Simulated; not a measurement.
Results of a calculation; reference values are marked as such.
All-electron atom: the einsteinium ion Es3+ in [Hg] 5f11 6p5 (not the ground configuration). Code: a radial shooting solver on a logarithmic mesh with Libxc functionals. Model: scalar-relativistic Kohn-Sham, BLYP, spin-unpolarised, spherical densities, point nucleus.

Local quantities along the radius. ELF = 1/(1 + alpha^2) is the electron localisation function; alpha = (tau - tau_W)/tau_unif compares the Pauli kinetic energy density with that of the uniform gas. tau is taken from the large components.

r (bohr)     ELF    alpha
0.0005069  1.000  0.01397
0.0005901  1.000  0.01489
0.0006925  1.000  0.01600
0.0008062  1.000  0.01725
0.0009461  1.000  0.01881
0.001101   1.000  0.02060
0.001292   0.999  0.02291
0.001505   0.999  0.02563
0.001766   0.999  0.02924
0.002056   0.999  0.03363
0.002412   0.998  0.03967
0.002808   0.998  0.04731
0.003295   0.997  0.05828
0.003836   0.995  0.07284
0.004502   0.991  0.09484
0.005241   0.984   0.1256
0.006151   0.970   0.1748
0.00716    0.942   0.2470
0.008403   0.882   0.3662
0.009782   0.774   0.5404
0.01148    0.607   0.8042
0.01336    0.449    1.107
0.01556    0.353    1.354
0.01826    0.340    1.392
0.02125    0.411    1.198
0.02494    0.546   0.9111
0.02904    0.670   0.7012
0.03407    0.741   0.5913
0.03967    0.737   0.5967
0.04655    0.647   0.7385
0.05419    0.489    1.023
0.0636     0.361    1.330
0.07404    0.376    1.289
0.08688    0.523   0.9544
0.1011     0.663   0.7122
0.1187     0.697   0.6600
0.1382     0.586   0.8412
0.1622     0.376    1.288
0.1888     0.328    1.430
0.2215     0.504   0.9919
0.2579     0.677   0.6915
0.3026     0.706   0.6453
0.3523     0.582   0.8477
0.4102     0.361    1.331
0.4813     0.310    1.492
0.5603     0.496    1.007
0.6576     0.635   0.7577
0.7655     0.603   0.8106
0.8983     0.499    1.002
1.046      0.436    1.137
1.227      0.448    1.109
1.429      0.484    1.032
1.677      0.473    1.055
1.952      0.383    1.269
2.291      0.225    1.858
2.667      0.089    3.195
3.129      0.021    6.861
3.643      0.003    17.19
4.275      0.000    55.92
4.977      0.000    207.6
5.84       0.000    992.8

On this mesh the ELF has minima near r = 0.018, 0.064, 0.19, 0.48 bohr, which separate the shells, and maxima near 0.034 (0.74), 0.12 (0.70), 0.30 (0.71), 0.66 (0.64), 1.4 (0.48).

The run behind this took 0.21 s of wall time on one thread (processor not recorded).
